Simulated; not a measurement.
Effect of the nuclear size on neutral astatine, [Hg] 6p5. Method: Dirac Kohn-Sham, exchange-only LDA, spin-unpolarised, spherical densities, finite nucleus; open shells are shared between the two j in proportion to 2j + 1; Fermi nuclear charge, rms radius 5.5391 fm; computed with a radial shooting solver on a logarithmic mesh with Libxc functionals. The rms radius is varied about that value; shifts are against it.

rms radius (fm)  total energy shift (eV)  density at nucleus (e/bohr^3)  1s1/2 shift (meV)  2s1/2 shift (meV)  5p1/2 shift (meV)  6s1/2 shift (meV)  6p1/2 shift (meV)  6p3/2 shift (meV)  7s1/2 (empty) shift (meV)
4.7193                             -48.4                      3.762e+06             -19100              -3000             -0.055              -5.62              0.177              0.383                     -0.318
5.3397                             -12.2                      3.549e+06              -4810               -753             -0.015              -1.41              0.044              0.096                     -0.080
5.5391                                 0                      3.489e+06              0.000              0.000              0.000              0.000              0.000              0.000                      0.000
5.9324                              24.7                      3.378e+06               9760               1530              0.033               2.86             -0.090             -0.195                      0.162
6.4586                              59.1                      3.245e+06              23400               3650              0.084               6.85             -0.214             -0.467                      0.387

Slopes of the eigenvalues against <r^2> in GHz/fm^2, as finite differences over the two radii next to the reference (eigenvalue slopes, not the field-shift constants of lines): 1s1/2 527000, 2s1/2 82500, 5p1/2 1.74, 6s1/2 155, 6p1/2 -4.86, 6p3/2 -10.5, 7s1/2 (empty) 8.74.

Run times: 5 timed runs behind this took 0.14 to 0.16 s of wall time each (median 0.14 s), on one thread (processor not recorded).
